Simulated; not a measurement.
Correlation energies from several functionals, in hartree. Species: No2+ [Rn] 5f14; Zn+ [Ar] 3d10 4s1; Cu [Ar] 3d10 4s1; Si2+ [Ne] 3s2. Calculated with a radial shooting solver on a logarithmic mesh with Libxc functionals: non-relativistic Kohn-Sham, LDA (Slater exchange, Perdew-Wang correlation), spin-polarised, spherical densities, point nucleus. Every spin shell is full or empty, so the densities are truly spherical. Functionals are evaluated on that one density, not self-consistently.

functional,No2+,Zn+,Cu,Si2+
PW92,-10.912,-2.6069,-2.5436,-0.96731
VWN5,-10.955,-2.6195,-2.5558,-0.97194
PZ,-10.926,-2.6020,-2.5387,-0.96508
Chachiyo,-10.803,-2.5669,-2.5035,-0.94999
PBE,-6.5820,-1.3749,-1.3406,-0.43236
PBEsol,-7.3216,-1.5758,-1.5387,-0.51313
P86,-7.3579,-1.5594,-1.5239,-0.49407
PW91,-7.0381,-1.4938,-1.4557,-0.47919
TPSS,-6.5782,-1.3770,-1.3432,-0.43710
revTPSS,-6.6229,-1.3984,-1.3660,-0.44941
SCAN,-6.6455,-1.3918,-1.3652,-0.43794
r2SCAN,-6.6492,-1.3998,-1.3727,-0.44173
Tao-Mo,-6.4657,-1.3111,-1.2770,-0.39274

Time and hardware: 4 timed runs behind this needed 0.1 to 0.29 s of wall time each, on one thread (processor not recorded).
